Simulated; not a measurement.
Lr, configuration [Rn] 5f14 7s2 7p1. Calculated with a radial shooting solver on a logarithmic mesh with Libxc functionals: scalar-relativistic Kohn-Sham, LB94 model potential, spin-polarised, spherical densities, finite nucleus; open shells are filled with parallel spins first (spin-orbit coupling, left out, can overturn this in heavy ions); Fermi nuclear charge, rms radius 5.95 fm (estimated from 0.836 A^(1/3) + 0.57 fm).

Normalised radial functions P(r) = r R(r), r in bohr:

| r | 6p down | 7s down |
|---|---|---|
| 0.0005778 | 0.0015 | 0.0257 |
| 0.0006781 | 0.0020 | 0.0282 |
| 0.0008021 | 0.0026 | 0.0310 |
| 0.0009489 | 0.0033 | 0.0340 |
| 0.001114 | 0.0043 | 0.0370 |
| 0.001317 | 0.0055 | 0.0402 |
| 0.001546 | 0.0071 | 0.0432 |
| 0.001829 | 0.0091 | 0.0463 |
| 0.002163 | 0.0118 | 0.0492 |
| 0.002538 | 0.0150 | 0.0516 |
| 0.003003 | 0.0193 | 0.0535 |
| 0.003552 | 0.0248 | 0.0546 |
| 0.004168 | 0.0313 | 0.0545 |
| 0.004931 | 0.0398 | 0.0528 |
| 0.005833 | 0.0502 | 0.0492 |
| 0.006845 | 0.0622 | 0.0435 |
| 0.008097 | 0.0772 | 0.0348 |
| 0.009502 | 0.0937 | 0.0237 |
| 0.01124 | 0.1130 | 0.0091 |
| 0.0133 | 0.1336 | -0.0084 |
| 0.0156 | 0.1532 | -0.0267 |
| 0.01846 | 0.1713 | -0.0462 |
| 0.02184 | 0.1837 | -0.0637 |
| 0.02562 | 0.1860 | -0.0755 |
| 0.03031 | 0.1737 | -0.0792 |
| 0.03586 | 0.1413 | -0.0706 |
| 0.04208 | 0.0889 | -0.0489 |
| 0.04978 | 0.0121 | -0.0125 |
| 0.05841 | -0.0753 | 0.0308 |
| 0.0691 | -0.1668 | 0.0756 |
| 0.08174 | -0.2348 | 0.1058 |
| 0.09592 | -0.2524 | 0.1075 |
| 0.1135 | -0.2004 | 0.0722 |
| 0.1342 | -0.0728 | 0.0025 |
| 0.1575 | 0.0949 | -0.0766 |
| 0.1863 | 0.2631 | -0.1392 |
| 0.2187 | 0.3484 | -0.1470 |
| 0.2587 | 0.3014 | -0.0842 |
| 0.306 | 0.1054 | 0.0341 |
| 0.3591 | -0.1628 | 0.1502 |
| 0.4248 | -0.4139 | 0.2112 |
| 0.5025 | -0.5085 | 0.1658 |
| 0.5897 | -0.3905 | 0.0298 |
| 0.6975 | -0.0736 | -0.1530 |
| 0.8251 | 0.3344 | -0.2938 |
| 0.9683 | 0.6842 | -0.3265 |
| 1.145 | 0.9135 | -0.2325 |
| 1.344 | 0.9677 | -0.0433 |
| 1.59 | 0.8746 | 0.2053 |
| 1.881 | 0.6856 | 0.4387 |
| 2.207 | 0.4782 | 0.5941 |
| 2.611 | 0.2852 | 0.6580 |
| 3.089 | 0.1464 | 0.6245 |
| 3.625 | 0.0668 | 0.5277 |
| 4.288 | 0.0246 | 0.3931 |
| 5.072 | 0.0073 | 0.2581 |
| 5.952 | 0.0019 | 0.1520 |
| 7.041 | 0.0003 | 0.0746 |
| 8.263 | 0.0000 | 0.0319 |
| 9.775 | 0.0000 | 0.0106 |
| 11.56 | 0.0000 | 0.0027 |
| 13.57 | 0.0000 | 0.0006 |
| 16.05 | 0.0000 | 0.0001 |

6p down: eigenvalue -38.487 eV, 4 radial nodes at r = 0.0509, 0.144, 0.327, 0.720 bohr, <r> = 1.49 bohr, 90 % of the charge inside 2.15 bohr. 7s down: eigenvalue -10.472 eV, 6 radial nodes at r = 0.0123, 0.0522, 0.135, 0.293, 0.606, 1.39 bohr, <r> = 3.11 bohr, 90 % of the charge inside 4.56 bohr.

Cost: the calculation behind this took 4.4 s of wall time on one thread (processor not recorded).
